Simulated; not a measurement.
Ds, configuration [Rn] 5f14 6d9 7s1 (a chosen configuration; the ground configuration is not known). Method: scalar-relativistic Kohn-Sham, BP86, spin-polarised, spherical densities, finite nucleus; open shells are filled with parallel spins first (spin-orbit coupling, left out, can overturn this in heavy ions); Fermi nuclear charge, rms radius 6.05 fm (estimated from 0.836 A^(1/3) + 0.57 fm); computed with a radial shooting solver on a logarithmic mesh with Libxc functionals.

X-ray form factor f0, the Fourier transform of the density (f0(0) = 110):

sin(theta)/lambda (1/angstrom),f0 (electrons)
0.05,108.586
0.1,104.843
0.15,99.822
0.2,94.415
0.25,89.116
0.3,84.120
0.4,75.195
0.5,67.609
0.6,61.175
0.8,51.040
1,43.619
1.25,36.909
1.5,31.886
2,24.085

Time and hardware: the calculation behind this took 0.36 s of wall time on one thread (processor not recorded).
